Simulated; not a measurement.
CHFGeO, SMILES `O=[CH][Ge][F]` (charge 0, multiplicity 3).

Cartesian coordinates (Å):
SMILES: O=[CH][Ge][F]
```xyz
5

O     -1.8262    -0.5716     0.1974
C     -0.7478    -0.1143    -0.0463
Ge     1.0772    -0.5531     0.8292
F      2.0111     0.5857    -0.1711
H     -0.5143     0.6533    -0.8092
```
Charge 0, spin multiplicity 3.

A triplet in a (2e,2o) active space is a single configuration, so CASSCF here equals ROHF. The correlation step freezes 12 core orbitals. Give the CASSCF energy and the corrected energy for frozen-core fic-MRCISD+Q@CASSCF(2e,2o)/cc-pVTZ // B3LYP-D3(BJ)/def2-TZVP.


```
Property                        Result
-----------------------  -------------
CASSCF energy            -2288.1795 Ha
corrected energy         -2288.9754 Ha
weight of the reference          0.869
```
